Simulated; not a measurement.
Relaxations of different proposals for one formula. YH3. Multiplicity 1 throughout.

Method: PBE-D3(BJ)/def2-TZVP with def2 ECPs, restricted as run.

```json
[
 {"": "A", "start": "T-shaped", "first stationary point": "first-order saddle (D3h; trigonal planar; against the end: another conformation or arrangement)", "final structure": "same bonds, pyramidal, angles summing to 339°", "point group": "C3v", "ΔE (kcal/mol)": "0.0"},
 {"": "B", "start": "pyramidal, angles summing to 284°", "first stationary point": "minimum", "final structure": "same bonds, pyramidal, angles summing to 338°", "point group": "C3v", "ΔE (kcal/mol)": "0.0"},
 {"": "C", "start": "trigonal planar", "first stationary point": "first-order saddle (D3h; trigonal planar; against the end: another conformation or arrangement)", "final structure": "same bonds, pyramidal, angles summing to 338°", "point group": "C3v", "ΔE (kcal/mol)": "0.0"}
]
```

A symmetric start tends to keep its symmetry and may stop on a saddle point; such points were followed down their imaginary modes. ΔE is the electronic energy of the final structure above the lowest one found. Bonds are judged by distance (1.2 times the sum of covalent radii, 1.32 for bridging hydrogen, 1.5 where pieces are held stiffly; atoms across a flat four-ring of two O, N, S or halogen bridges, and doubly bridged s-block atoms, are not joined). An optimiser finds the nearest stationary point, so a lower structure may exist.
